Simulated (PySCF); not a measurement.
How the electrostatic solvation energy scales with the dielectric constant

System: C2H5Si, charge +1, singlet, geometry from GFN2-xTB (a state made from the parent by changing its charge). Level: B3LYP/6-31G* (PySCF). Sums are taken with unrounded values, so a last digit can differ.

IEF-PCM at a fixed geometry gives E(solvent) - E(gas) = -53.40 kcal/mol in dichloromethane (ε = 8.93). Other solvents: chloroform (ε = 4.7113), toluene (ε = 2.3741).

Estimate the other solvents by scaling with f(ε) = 1 - 1/ε (Born, for a charge).

f = 0.8880 for dichloromethane; each estimate is -53.40 × f(ε)/0.8880.
| solvent | f(ε) | estimate (kcal/mol) | IEF-PCM run (kcal/mol) |
|---|---|---|---|
| chloroform | 0.7877 | -47.37 | -47.25 |
| toluene | 0.5788 | -34.80 | -34.56 |
A sphere with this energy has the Born radius q²f/(2|ΔE|) = 2.76 Å. Cavity and dispersion terms are in neither column.
